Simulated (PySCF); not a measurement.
C3H10Si, SMILES C([SiH3])CC. Heavy atoms are numbered as in [SiH3:1][CH2:2][CH2:3][CH3:4]. Hydrogens are named by the atom that carries them.

The structure is a stationary point at B3LYP-D3(BJ)/def2-SVP. One conformer was computed; it need not be the lowest.

The numbers are results of PySCF with B3LYP/def2-TZVP, not measurements.

ESP charges are fitted to the potential on shells at 1.4 to 2.0 van der Waals radii. Atomic charges (e), one atom of each kind:

```csv
atom,ESP fit,Mulliken,Löwdin,IAO,meta-Löwdin
Si1 (SiH3),0.20,0.26,0.27,0.65,0.51
C2 (CH2),-0.17,-0.30,-0.41,-0.53,-0.42
C3 (CH2),0.33,-0.17,-0.31,-0.23,-0.17
C4 (CH3),-0.46,-0.32,-0.31,-0.40,-0.32
H on Si1,-0.07,-0.06,-0.04,-0.13,-0.10
H on C2,0.05,0.10,0.14,0.14,0.11
H on C3,-0.04,0.09,0.13,0.13,0.10
H on C4,0.10,0.10,0.12,0.13,0.10
```

Computed Mayer and Wiberg (Löwdin basis) orders of the bonds:
```tsv
bond	Mayer	Wiberg
Si1–C2	0.99	1.18
C2–C3	0.96	1.25
C3–C4	0.97	1.29
```
